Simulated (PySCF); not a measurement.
Geometry:
```json
{"atom": "B1", "x (Å)": "-0.070", "y (Å)": "-0.001", "z (Å)": "-0.069"}
{"atom": "O2", "x (Å)": "-0.079", "y (Å)": "-0.002", "z (Å)": "1.738"}
{"atom": "H3", "x (Å)": "0.451", "y (Å)": "0.761", "z (Å)": "2.005"}
{"atom": "H4", "x (Å)": "0.435", "y (Å)": "-0.779", "z (Å)": "2.000"}
{"atom": "C5", "x (Å)": "1.506", "y (Å)": "-0.011", "z (Å)": "-0.392"}
{"atom": "H6", "x (Å)": "1.640", "y (Å)": "-0.022", "z (Å)": "-1.488"}
{"atom": "H7", "x (Å)": "2.037", "y (Å)": "-0.906", "z (Å)": "-0.017"}
{"atom": "H8", "x (Å)": "2.049", "y (Å)": "0.882", "z (Å)": "-0.031"}
{"atom": "C9", "x (Å)": "-0.844", "y (Å)": "1.368", "z (Å)": "-0.375"}
{"atom": "H10", "x (Å)": "-0.926", "y (Å)": "1.491", "z (Å)": "-1.469"}
{"atom": "H11", "x (Å)": "-0.322", "y (Å)": "2.270", "z (Å)": "-0.008"}
{"atom": "H12", "x (Å)": "-1.872", "y (Å)": "1.382", "z (Å)": "0.023"}
{"atom": "C13", "x (Å)": "-0.860", "y (Å)": "-1.359", "z (Å)": "-0.379"}
{"atom": "H14", "x (Å)": "-1.887", "y (Å)": "-1.365", "z (Å)": "0.021"}
{"atom": "H15", "x (Å)": "-0.347", "y (Å)": "-2.269", "z (Å)": "-0.019"}
{"atom": "H16", "x (Å)": "-0.946", "y (Å)": "-1.474", "z (Å)": "-1.474"}
```

Geometry: PBE0-D3(BJ)/def2-SVP; GIAO shifts from PySCF, gas phase, non-relativistic, averaged over equivalent atoms.

At KT2/pcSseg-1 (140 basis functions, 19 s wall time on 1 thread of an Arm Neoverse V1, shared host):
| atoms | δ (ppm) |
| --- | --- |
| B1 | 20.6 |
| O2 | 80.1 |
| H3/H4 | 1.71 |
| H6/H7/H8/H10/H11/H12/H14/H15/H16 | 0.00 |
| C5/C9/C13 | 10.0 |

Referencing at the same level of theory: ¹¹B (σref 99.90) against BF3·OEt2; H2O for ¹⁷O (σref 330.66); ¹H (σref 31.18) and ¹³C (σref 183.22) vs TMS.

Q: What do these become at PBE0/pcSseg-1?

A: 
| atoms | δ at PBE0/pcSseg-1 | change |
| --- | --- | --- |
| B1 | 21.5 | +0.9 |
| O2 | 75.5 | -4.6 |
| H3/H4 | 1.86 | +0.15 |
| H6/H7/H8/H10/H11/H12/H14/H15/H16 | 0.03 | +0.03 |
| C5/C9/C13 | 10.6 | +0.6 |

Scale: ¹¹B (100.73 ppm) against BF3·OEt2; ¹⁷O (334.56 ppm) vs H2O; ¹H (31.27 ppm) and ¹³C (184.41 ppm) vs TMS (reference shieldings calculated alike).

The largest change is at O2 (oxygen bonded to B, 2 H). Cost: 140 basis functions, 16 s wall time on 1 thread of an Arm Neoverse V1, shared host.

A carbon bonded to boron is broadened by the quadrupolar boron nucleus and is often missing from a measured spectrum. Experimental scales use liquid or dissolved standards, which lie at an offset from isolated H2O (liquid H2O: subtract about 36 ppm).
